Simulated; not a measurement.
Species: At36+. Configuration: [Kr] 4d10 4f3 (the NIST ground configuration). Method: Dirac Kohn-Sham, BLYP, spin-unpolarised, spherical densities, finite nucleus; open shells fill j = l - 1/2 first; Fermi nuclear charge, rms radius 5.5391 fm; computed with a radial shooting solver on a logarithmic mesh with Libxc functionals.

Normalised radial functions P(r) = r R(r) (large component), r in bohr:

```
   r/bohr * 4f7/2 (the largest magnitude, 1.8, reaches the edge; | marks zero)
0.0005925 *
0.0006681 *
0.0007532 *
0.0008493 *
0.0009576 *
  0.00108 *
 0.001227 *
 0.001384 *
  0.00156 *
 0.001759 *
 0.001983 *
 0.002236 *
 0.002521 *
 0.002842 *
 0.003205 *
 0.003613 *
 0.004107 *
  0.00463 *
 0.005221 *
 0.005886 *
 0.006637 *
 0.007483 *
 0.008437 *
 0.009513 *
  0.01073 *
  0.01209 *
  0.01363 *
   0.0155 *
  0.01747 *
   0.0197 *
  0.02221 *
  0.02504 *
  0.02824 *
  0.03184 *
   0.0359 |*
  0.04047 |*
  0.04563 | *
  0.05186 | *
  0.05848 |  *
  0.06593 |    *
  0.07434 |     *
  0.08382 |        *
   0.0945 |           *
   0.1066 |               *
   0.1201 |                   *
   0.1355 |                        *
   0.1527 |                              *
   0.1722 |                                    *
   0.1957 |                                           *
   0.2207 |                                                *
   0.2488 |                                                    *
   0.2805 |                                                      *
   0.3163 |                                                      *
   0.3566 |                                                   *
   0.4021 |                                              *
   0.4533 |                                       *
   0.5111 |                               *
   0.5763 |                       *
    0.655 |               *
   0.7385 |         *
   0.8327 |     *
   0.9388 |  *
    1.059 |*
    1.193 *
```

4f7/2 (empty): eigenvalue -1456.0 eV, 0 radial nodes, <r> = 0.348 bohr, 90 % of the charge inside 0.522 bohr.

Time and hardware: the run behind this took 0.12 s (wall time) on one thread (processor not recorded).
